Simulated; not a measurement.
`FC[SiH2]Br` + `O[SiH3]` → `[SiH3]O[SiH2]Br` + `CF` at 298.15 K and 1 bar (ligand exchange at the Si–C bond).

Program: an electronic-structure code. Geometries: PBE0-D4/def2-TZVP. ΔE: electronic, gas phase. CCSD(T)/CBS is the MP2 limit (def2-TZVPP, def2-QZVPP) plus CCSD(T) − MP2 in def2-TZVPP, frozen cores. This one scheme is used for every species. For Br outer-core shells are correlated without core-valence functions, which leaves a few kJ/mol of doubt a bond. Scalar relativity is left out up to krypton. Each species was taken in one conformer, which may not be the lowest.

| species | CCSD(T)/CBS energy (Eh) | H − E (kJ/mol) | S (J/(mol·K)) |
| --- | --- | --- | --- |
| `FC[SiH2]Br` | -3002.67960 | 143.9 | 333.4 |
| `O[SiH3]` | -366.69042 | 113.5 | 257.8 |
| `[SiH3]O[SiH2]Br` | -3229.78766 | 148.5 | 376.8 |
| `CF` | -139.63461 | 113.4 | 222.6 |

H − E and S are ideal-gas, rigid-rotor, harmonic terms from PBE0-D4/def2-TZVP, for one conformer and one mirror image of each species. 1 Eh = 2625.50 kJ/mol, R = 8.31446 J/(mol·K).

By hand: ΔE, ΔH, ΔS and ΔG.

ΔE = (-3229.78766) + (-139.63461) − (-3002.67960) − (-366.69042) = -0.05225 Eh = -137.2 kJ/mol. Δ(H − E) = 148.5 + 113.4 − 143.9 − 113.5 = 4.5, so ΔH = -132.7 kJ/mol. ΔS = 376.8 + 222.6 − 333.4 − 257.8 = 8.2 J/(mol·K). ΔG = -132.7 − 298.15 × (8.2)/1000 = -135.1 kJ/mol.

By hand: the equilibrium constant, and the temperature at which ΔG would vanish if ΔH and ΔS stayed fixed.

log₁₀ K = −ΔG/(RT ln 10) = 23.7. ΔH and −TΔS have one sign here, so there is no such temperature.

The number of gas molecules stays the same, so ΔS is small and ΔH decides. A doubt of 5 kJ/mol in ΔE shifts log₁₀ K by 0.9 here. Other conformers and mirror images would add mixing entropy, several J/(mol·K) or more a flexible species. Modes under 60 cm⁻¹, often nearly free rotors, make the harmonic entropy too high. These are equilibria of isolated gas molecules and say nothing of rates. Largest T1 diagnostic: 0.011 (customary marks: 0.02 for closed shells, 0.045 for open ones).

ΔS is within the doubt of such terms, so its sign, and with it that verdict, could turn.

Wall-clock times of runs on species here (5 to 9 atoms): PBE0-D4/def2-TZVPP single point (4 runs), 0.55 to 4.5 s each on 2 to 4 threads; MP2/def2-QZVPP single point (3 runs), 2.6 to 15 s each on 2 to 4 threads, plus one NVIDIA H100 GPU for one of the runs; PBE0-D4/def2-TZVP relaxation (4 runs), 4.2 to 25 s each on 2 to 4 threads, plus one NVIDIA H100 GPU for one of the runs; PBE0-D4/def2-TZVP vibrational analysis (4 runs), 7.5 to 93 s each on 2 to 4 threads, plus one NVIDIA H100 GPU for one of the runs. They ran on AMD EPYC 7R13 or Arm Neoverse V1 (where recorded). Some hosts and some GPUs were shared with other jobs. The program was a development build.
